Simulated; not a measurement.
Values are calculated unless marked as measured or tabulated.
All-electron atom: the americium ion Am66+ in [Ar] 3d10 4s1 (the NIST ground configuration). Code: a radial shooting solver on a logarithmic mesh with Libxc functionals. Model: non-relativistic Kohn-Sham, TPSS, spin-polarised, spherical densities, point nucleus; open shells are filled with parallel spins first (spin-orbit coupling, left out, can overturn this in heavy ions); meta-GGA in the generalised Kohn-Sham scheme; relativity is left out, which matters for an element this heavy.

Normalised radial functions P(r) = r R(r), r in bohr:

r	3p up	3p down	4s up
0.0006734	0.0038	0.0038	0.1174
0.0008493	0.0060	0.0060	0.1456
0.00108	0.0096	0.0096	0.1809
0.001373	0.0154	0.0154	0.2235
0.001745	0.0244	0.0244	0.2738
0.0022	0.0380	0.0380	0.3298
0.002797	0.0597	0.0597	0.3944
0.003556	0.0930	0.0930	0.4630
0.004485	0.1414	0.1414	0.5283
0.005701	0.2155	0.2155	0.5856
0.007247	0.3230	0.3231	0.6189
0.009213	0.4742	0.4743	0.6085
0.01162	0.6697	0.6698	0.5347
0.01477	0.9242	0.9244	0.3692
0.01878	1.2169	1.2172	0.0996
0.02368	1.4946	1.4949	-0.2482
0.0301	1.6926	1.6929	-0.6390
0.03827	1.6716	1.6719	-0.9386
0.04865	1.2863	1.2865	-0.9733
0.06135	0.4858	0.4858	-0.6125
0.07799	-0.7073	-0.7074	0.1599
0.09915	-1.9523	-1.9526	1.0328
0.125	-2.7450	-2.7454	1.4250
0.159	-2.7743	-2.7748	0.8701
0.2021	-2.0602	-2.0603	-0.5413
0.2569	-1.0949	-1.0935	-1.8892
0.324	-0.4088	-0.4075	-2.1951
0.4118	-0.0917	-0.0912	-1.4693
0.5236	-0.0113	-0.0112	-0.5728
0.6603	-0.0007	-0.0007	-0.1285
0.8394	0.0000	0.0000	-0.0132

3p up: eigenvalue -8373.0 eV, 1 radial node at r = 0.0681 bohr, <r> = 0.152 bohr, 90 % of the charge inside 0.225 bohr. 3p down: eigenvalue -8370.9 eV, 1 radial node at r = 0.0681 bohr, <r> = 0.152 bohr, 90 % of the charge inside 0.225 bohr. 4s up: eigenvalue -4489.4 eV, 3 radial nodes at r = 0.0202, 0.0747, 0.186 bohr, <r> = 0.304 bohr, 90 % of the charge inside 0.427 bohr.

The run behind this took 0.1 s of wall time on one thread (processor not recorded).
